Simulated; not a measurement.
Ce V, configuration [Xe]. All-electron calculation, Dirac Kohn-Sham, PBE, spin-unpolarised, spherical densities, point nucleus. Program: a radial shooting solver on a logarithmic mesh with Libxc functionals.

Unscreened Slater integrals over Kohn-Sham orbitals (cm^-1). Large and small components are both included. Empty in this configuration: 4f5/2.

integral          value
F0(5p3/2,5p3/2)  118660
F2(5p3/2,5p3/2)   64593
F0(5p3/2,5p1/2)  120900
G2(5p3/2,5p1/2)   65389
F0(5p3/2,5s1/2)  125820
G1(5p3/2,5s1/2)   84394
F0(5p3/2,4d5/2)  146990
F2(5p3/2,4d5/2)   43707
G1(5p3/2,4d5/2)   12467
G3(5p3/2,4d5/2)   12255
F0(5p3/2,4f5/2)  140470
F2(5p3/2,4f5/2)   51590
G2(5p3/2,4f5/2)   26864
G4(5p3/2,4f5/2)   21095
F0(5p1/2,5p1/2)  123340
F0(5p1/2,5s1/2)  128690
G1(5p1/2,5s1/2)   88672
F0(5p1/2,4d5/2)  152030
G3(5p1/2,4d5/2)   13721
F0(5p1/2,4f5/2)  144880
G2(5p1/2,4f5/2)   29911
F0(5s1/2,5s1/2)  135020
F0(5s1/2,4d5/2)  163930
G2(5s1/2,4d5/2)   18781
F0(5s1/2,4f5/2)  155150
G3(5s1/2,4f5/2)   31361
F0(4d5/2,4d5/2)  266750
F2(4d5/2,4d5/2)  135990
F4(4d5/2,4d5/2)   91054
F0(4d5/2,4f5/2)  233550
F2(4d5/2,4f5/2)  112390
F4(4d5/2,4f5/2)   71816
G1(4d5/2,4f5/2)  132880
G3(4d5/2,4f5/2)   83259
G5(4d5/2,4f5/2)   58827
F0(4f5/2,4f5/2)  209610
F2(4f5/2,4f5/2)  100320
F4(4f5/2,4f5/2)   63069

Run time: the calculation behind this took 0.15 s of wall time on one thread (processor not recorded).
